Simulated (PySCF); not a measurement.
Calculation: PBE-D3(BJ)/def2-TZVP // r2SCAN-D4/def2-SVP in PySCF 2.14.0. Isolated molecules, 0 K electronic values unless said otherwise. 

Reference species: [W(F)6] (neutral, multiplicity 1).

```json
{
  "HOMO": "-10.65 eV",
  "coordination_number": "6",
  "HOMO–LUMO gap": "5.39 eV",
  "mean_distance_from_the_central_atom_to_its_bonded_neighbours": "1.848 Å"
}
```

After one change: the HOMO rises by 3.74 eV; the coordination number stays essentially unchanged; the HOMO–LUMO gap drops by 2.62 eV; the mean distance from the central atom to its bonded neighbours rises by 0.165 Å.

Problem. Which change was made? The new species is one of these.
(A) [W(F)2(CH3)4]
(B) [W(CH3)6]
(C) [W(F)3(CH3)3]
(D) [W(F)4(CH3)2]

Solution. C, [W(F)3(CH3)3]
